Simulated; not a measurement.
All-electron atom: Cn4+ in [Rn] 5f14 6d7 7s1 (not the ground configuration).

Method: scalar-relativistic Kohn-Sham, r2SCAN, spin-polarised, spherical densities, finite nucleus; open shells are filled with parallel spins first (spin-orbit coupling, left out, can overturn this in heavy ions); meta-GGA in the generalised Kohn-Sham scheme; Fermi nuclear charge, rms radius 6.07 fm (estimated from 0.836 A^(1/3) + 0.57 fm); computed with a radial shooting solver on a logarithmic mesh with Libxc functionals.

Energy parts (eV):
part                       energy
total                 -1276511.43
kinetic                1689358.77
electron-nucleus      -3396863.28
Hartree                 449505.98
exchange-correlation    -18512.90

Orbitals (lengths in bohr, moments of r in powers of bohr; r(max) is where P^2 peaks):
orbital,occ.,eigenvalue (eV),<1/r>,r(max),<r^2>
1s up,1,-192388.5,187.1,0.005268,0.0001406
1s down,1,-192388.5,187.1,0.005268,0.0001406
2s up,1,-39245.34,44.20,0.03428,0.002043
2s down,1,-39245.12,44.20,0.03428,0.002043
2p up,3,-29496.95,31.38,0.03184,0.002131
2p down,3,-29496.75,31.38,0.03184,0.002131
3s up,1,-10568.52,15.75,0.09929,0.01330
3s down,1,-10568.46,15.75,0.09929,0.01330
3p up,3,-7962.600,12.29,0.1079,0.01600
3p down,3,-7962.539,12.29,0.1079,0.01600
3d up,5,-6375.596,11.04,0.08954,0.01370
3d down,5,-6375.454,11.04,0.08954,0.01370
4s up,1,-3058.246,6.873,0.2203,0.05943
4s down,1,-3058.072,6.872,0.2203,0.05943
4p up,3,-2213.714,5.591,0.2465,0.07524
4p down,3,-2213.589,5.591,0.2465,0.07524
4d up,5,-1607.378,4.995,0.2493,0.08131
4d down,5,-1607.210,4.995,0.2494,0.08130
4f up,7,-1045.198,4.628,0.2105,0.07364
4f down,7,-1045.021,4.628,0.2105,0.07363
5s up,1,-826.8662,3.236,0.4402,0.2309
5s down,1,-826.4045,3.236,0.4402,0.2310
5p up,3,-548.1142,2.651,0.5036,0.3092
5p down,3,-547.7289,2.650,0.5037,0.3093
5d up,5,-327.1131,2.267,0.5535,0.3968
5d down,5,-326.7557,2.267,0.5536,0.3966
6s up,1,-188.1336,1.474,0.8741,0.9636
6s down,1,-187.0321,1.483,0.8724,0.9531
5f up,7,-124.3022,1.831,0.6116,0.5835
5f down,7,-123.7298,1.835,0.6114,0.5785
6p up,3,-112.8794,1.135,1.060,1.496
6p down,3,-110.5538,1.149,1.054,1.464
6d up,5,-55.6955,0.8312,1.345,2.667
6d down,2,-52.2358,0.8399,1.330,2.648
7s up,1,-51.3049,0.6382,1.888,4.553
7s down,0,-47.3664,0.6227,1.903,4.753

The highest occupied level is 7s up at -51.305 eV. The electron density at the nucleus is 4.052e+07 e/bohr^3 (large components only). Summed over all electrons, <r^2> = 51.09 bohr^2, which gives a Langevin (diamagnetic) susceptibility term of -40.5 x 10^-6 cm^3/mol. Spin moment in Bohr magnetons: 4.

Cost: the run behind this took 0.34 s (wall time) on one thread (processor not recorded).
